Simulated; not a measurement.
Computed with an electronic-structure code on PBE0-D4/def2-TZVP structures; ΔE is electronic, products minus reactants. CBS: MP2 limit from def2 TZ/QZ plus the TZ coupled-cluster correction, frozen cores. Functionals use def2-TZVPP. Each species was taken in one conformer, which may not be the lowest.

Consider the formal exchange of groups at the Si–C bond: `CC(N)[SiH2]F` + CH₃NH₂ → `N[SiH2]F` + `CC(C)N`.

`CC(N)[SiH2]F`:

Z-matrix (Å, degrees):
```
C
C 1 1.520
H 1 1.093 2 110.1
H 1 1.095 2 111.3 3 -119.2
H 1 1.093 2 111.6 3 120.5
N 2 1.468 1 109.8 3 54.4
Si 2 1.880 1 111.8 3 179.0
H 2 1.097 1 108.2 3 -62.0
H 6 1.013 2 111.1 1 179.9
H 6 1.015 2 110.5 1 61.4
F 7 1.608 2 107.9 1 -176.0
H 7 1.488 2 109.6 1 -59.6
H 7 1.488 2 114.4 1 64.9
```

CH₃NH₂:

Z-matrix (Å, degrees):
```
C
N 1 1.453
H 1 1.092 2 109.4
H 1 1.100 2 115.4 3 -121.6
H 1 1.092 2 109.4 3 116.8
H 2 1.012 1 110.6 3 62.6
H 2 1.012 1 110.6 3 -179.3
```

`N[SiH2]F`:

Cartesian coordinates in Å:
```
N 0.629 0.249 0.800
Si -0.445 -0.050 -0.477
F -0.217 -1.449 -1.230
H 0.524 -0.191 1.699
H 1.576 0.551 0.640
H -0.250 0.997 -1.504
H -1.817 -0.107 0.073
```

`CC(C)N`:

```xyz
13

C    -0.813   -1.007   -0.504
C    -0.200    0.154    0.258
C     1.264   -0.099    0.566
N    -0.309    1.360   -0.554
H    -1.869   -0.822   -0.722
H    -0.292   -1.149   -1.454
H    -0.749   -1.931    0.074
H    -0.736    0.249    1.218
H     1.386   -0.998    1.174
H     1.701    0.739    1.118
H     1.827   -0.223   -0.362
H    -1.280    1.568   -0.754
H     0.070    2.158   -0.058
```

```json
{"level": "r2SCAN-D4", "ΔE (kJ/mol)": "-135.7"}
{"level": "r2SCANh-D4", "ΔE (kJ/mol)": "-137.1"}
{"level": "ωB97X-V", "ΔE (kJ/mol)": "-134.7"}
{"level": "PBE", "ΔE (kJ/mol)": "-124.9"}
{"level": "LC-ωPBE", "ΔE (kJ/mol)": "-136.4"}
{"level": "CCSD(T)/def2-SVP", "ΔE (kJ/mol)": "-130.4"}
{"level": "MP2/def2-TZVPP", "ΔE (kJ/mol)": "-145.5"}
{"level": "HF/def2-QZVPP", "ΔE (kJ/mol)": "-146.8"}
```

Q: What does CCSD(T)/CBS give? (Best estimate.)

A: The calculation gave: -140.4 kJ/mol. The listed levels differ from it by 4.7, 3.3, 5.7, 15.5, 4.0, 10.0, -5.1, -6.4 kJ/mol.

Largest T1 diagnostic among the species: 0.011.

From PBE to PBE0 (25 % exact exchange), in def2-TZVPP and without D4, ΔE moves by −6.5 kJ/mol. Leaving LDA and LC-ωPBE aside and taking each functional with its dispersion term where it has one, the values, not all of them listed here, spread over 18.1 kJ/mol, from PBE-QIDH to revPBE-D4. LDA lies −8.3 kJ/mol from PBE without D4. At CCSD(T), def2-SVP lies +10.1 kJ/mol from the extrapolated value and def2-TZVPP +1.2 kJ/mol.

CCSD(T)/CBS has its own doubt, a few kJ/mol and more with outer-core shells, so smaller differences from it don't rank the levels.

Wall-clock times of runs on species here (7 to 13 atoms): revPBE-D4/def2-TZVPP single point (4 runs), 0.85 to 1.8 s each; PBE0-D4/def2-TZVPP single point (4 runs), 1.1 to 2.3 s each; CCSD(T)/def2-SVP single point (4 runs), 0.6 to 4.2 s each; wB97X-V/def2-TZVPP single point (4 runs), 3.4 to 6 s each; MP2/def2-QZVPP single point (4 runs), 4.9 to 20 s each; PBE0-D4/def2-TZVP vibrational analysis (4 runs), 25 s to 2.2 min each. They ran on 2 to 4 threads of Arm Neoverse V2 or Intel Xeon Platinum 8488C (where recorded). Some hosts were shared, so the times are rough. The program was a development build.
